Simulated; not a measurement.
Reaction (ligand exchange at the In–N bond): `[CH3][In]([NH2])[SH]` + H–F → `[CH3][In]([F])[SH]` + NH₃

Program: an electronic-structure code. Geometries: PBE0-D4/def2-TZVP. ΔE: electronic, gas phase. CCSD(T)/CBS adds triple-zeta CCSD(T) − MP2 to the extrapolated MP2 energy (def2 sets, frozen cores). This one scheme is used for every species. Functionals use def2-TZVPP. Elements past krypton have def2 core potentials. For In outer-core shells are correlated without core-valence functions, which leaves a few kJ/mol of doubt a bond. Each species was taken in one conformer, which may not be the lowest.

```
      level  ΔE (kJ/mol)
      BHLYP        -74.6
HF/def2-SVP        -84.0
```

Q: What does CCSD(T)/CBS give? (An estimate is asked.)

A: Computed: -58.9 kJ/mol. The listed levels differ from it by -15.7, -25.1 kJ/mol.

Largest T1 diagnostic among the species: 0.014.

From BLYP to BHLYP (50 % exact exchange), in def2-TZVPP and without D4, ΔE moves by +7.7 kJ/mol. At CCSD(T), def2-SVP lies −14.7 kJ/mol from the extrapolated value and def2-TZVPP +1.2 kJ/mol.

CCSD(T)/CBS has its own doubt, a few kJ/mol and more with outer-core shells, so smaller differences from it don't rank the levels.

Wall-clock times of runs on species here (2 to 10 atoms): PBE0-D4/def2-TZVPP single point (4 runs), 0.15 to 2.2 s each; PBE0-D4/def2-TZVP vibrational analysis (4 runs), 1.2 to 90 s each. They ran on 2 to 4 threads of various AMD EPYC, Arm Neoverse and Intel Xeon processors (where recorded). Some hosts were shared, so the times are rough. The program was a development build.
